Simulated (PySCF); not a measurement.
Isomers of C7H10O. Method used: PySCF 2.14.0, PBE0-D3(BJ)/def2-SVP geometry optimisation, gas phase. One conformer each; no zero-point energy, no entropy. No frequencies were run at this level. Point groups hold within 0.08 Å.

**Question.** Order them by energy at this level, lowest first, and give relative energies in kcal/mol.
A. `[O:1]=[CH:2][C@@:3]12[CH2:4][CH2:5][CH2:6][C@@H:7]1[CH2:8]2` with O1–C2–C3–C4 0°, C2–C3–C4–C5 157°, C3–C4–C5–C6 -29°, C4–C5–C6–C7 31°, C5–C6–C7–C8 45°
B. `[CH3:1][O:2][C:3]1=[CH:4][CH2:5][CH2:6][CH:7]=[CH:8]1` with C1–O2–C3–C4 -1°, C3–C4–C5–C6 32°, C4–C5–C6–C7 -44°, C5–C6–C7–C8 31°, O2–C3–C8–C7 167°

**Answer.** A (0.0), B (14.1).

As drawn, the lower has a three-membered ring, a C=O bond and a quaternary carbon, which the higher lacks; the higher has a C=C bond outside aromatic rings, which the lower lacks.

```csv
SMILES,E (Eh),E rel (kcal/mol),dipole (D),point group,"A, B, C (MHz)"
O=C[C@@]12CCC[C@@H]1C2,-347.32247,0.0,3.09,C1,"3805, 1720, 1445"
COC1=CCCC=C1,-347.29996,14.1,0.94,C1,"4522, 1497, 1169"
```

Time and hardware: of two timed runs behind this (PBE0-D3(BJ)/def2-SVP geometry optimisation; inputs of 18 atoms), the shorter took 36 s of wall time and the longer 71 s, on one thread of Arm Neoverse V2. The hosts were shared with other jobs, which can slow a run.
